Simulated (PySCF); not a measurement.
Isomers of C6H13N. Theory: PBE0-D3(BJ)/def2-SVP geometry optimisation, gas phase in PySCF. One conformer each; no zero-point energy, no entropy. No frequencies were run at this level. Point groups hold within 0.08 Å.

Question: Order them by energy at this level, lowest first, and give relative energies in kcal/mol.
A. `[CH3:1][CH2:2][N:3]1[CH2:4][CH2:5][CH2:6][CH2:7]1` with C1–C2–N3–C4 -172°, C2–N3–C4–C5 -172°, N3–C4–C5–C6 29°, C4–C5–C6–C7 -4°, C5–C6–C7–N3 -22°
B. `[NH2:1][CH:2]1[CH2:3][CH2:4][CH2:5][CH2:6][CH2:7]1` with H–N1–C2–C3 64° and 180°, N1–C2–C3–C4 179°, C2–C3–C4–C5 55°, C3–C4–C5–C6 -55°, C4–C5–C6–C7 55°

Answer: B (0.0), A (14.3).

As drawn, the lower has an N–H bond, which the higher lacks.

```tsv
SMILES	E (Eh)	E rel (kcal/mol)	dipole (D)	point group	A, B, C (MHz)
NC1CCCCC1	-290.68714	0.0	1.23	–	4280, 2218, 1611
CCN1CCCC1	-290.66428	14.3	0.36	C1	5680, 1784, 1478
```

As an exercise, what shares would exp(−E/RT) give at 2000 K from these electronic energies alone (no entropy, no degeneracies)?

RT = 3.974 kcal/mol: NC1CCCCC1 97.4 %, CCN1CCCC1 2.6 %.

Time and hardware: of two timed runs behind this (PBE0-D3(BJ)/def2-SVP geometry optimisation; inputs of 20 atoms), the shorter needed 42 s of wall time and the longer 46 s, on one thread of Arm Neoverse V2 (where recorded). Some hosts were shared with other jobs.
